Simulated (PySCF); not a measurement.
Spin-rotation constants: `CC#C/C(C)=C/OC=O`, C7H8O2

Cartesian coordinates in Å; atom numbers follow the order of the lines, from 1:
```xyz
17

C    -3.6618    0.1326   -0.4819
C    -2.2442   -0.0027   -0.2442
C    -1.0586   -0.0991   -0.0629
C     0.3209   -0.2594    0.2034
C     0.6917   -1.1913    1.3169
C     1.2138    0.4099   -0.5314
O     2.5736    0.2815   -0.3051
C     3.4091    0.9710   -1.0667
O     3.1287    1.7181   -1.9575
H    -4.1426    0.5822    0.3872
H    -3.8372    0.7662   -1.3509
H    -4.1045   -0.8472   -0.6616
H     0.3070   -2.1890    1.1100
H     1.7709   -1.2368    1.4278
H     0.2466   -0.8494    2.2503
H     0.9404    1.0813   -1.3336
H     4.4393    0.7442   -0.7434
```

Computed with GIAO CAM-B3LYP/pcSseg-1 magnetisability, rotational g tensor and spin-rotation constants, non-relativistic, gas phase in PySCF 2.14.0. Geometry: GFN2-xTB.

(1) Give the nuclear spin-rotation constants along the inertial axes (H = +C I·J) beside the isotropic shieldings.

Results:

(1) Rotational constants 3.4194, 0.6884, 0.5772 GHz. A star marks the isotopologue with that one atom substituted, in its own axes.
| atom | isotope | Caa (kHz) | Cbb (kHz) | Ccc (kHz) | mean (kHz) | σ (ppm) |
| --- | --- | --- | --- | --- | --- | --- |
| H10 | 1H | -0.263 | -0.070 | -0.008 | -0.113 | 29.6 |
| H11 | 1H | -0.379 | 0.016 | -0.061 | -0.141 | 29.7 |
| H12 | 1H | -0.237 | -0.065 | -0.016 | -0.106 | 29.6 |
| H13 | 1H | -0.272 | -0.060 | -0.016 | -0.116 | 30.1 |
| H14 | 1H | 0.035 | -0.051 | -0.065 | -0.027 | 29.2 |
| H15 | 1H | -0.273 | -0.060 | -0.015 | -0.117 | 30.1 |
| H16 | 1H | -0.292 | 0.072 | -0.061 | -0.094 | 23.7 |
| H17 | 1H | 0.137 | -0.034 | -0.048 | 0.018 | 23.7 |
| C1 | 13C* | 0.406 | 0.084 | 0.071 | 0.187 | 180.8 |
| C2 | 13C* | 0.528 | 0.197 | 0.207 | 0.311 | 86.8 |
| C3 | 13C* | 0.225 | 0.211 | 0.210 | 0.215 | 101.6 |
| C4 | 13C* | 1.324 | 0.253 | 0.077 | 0.551 | 67.4 |
| C5 | 13C* | 0.547 | 0.092 | 0.079 | 0.239 | 166.8 |
| C6 | 13C* | 1.356 | 0.303 | 0.113 | 0.591 | 35.9 |
| O7 | 17O* | -0.918 | -0.255 | -0.070 | -0.414 | 86.8 |
| C8 | 13C* | 1.841 | 0.199 | 0.152 | 0.731 | 20.4 |
| O9 | 17O* | -1.921 | -0.429 | -0.037 | -0.796 | -114.9 |

For the geometry as given, no vibrational averaging.

Run time: the PySCF run behind this (17 atoms in its input) needed 88 s of wall time on one thread of Arm Neoverse N1, with a peak memory of 1 GiB. The host was shared with other jobs, which can slow a run.
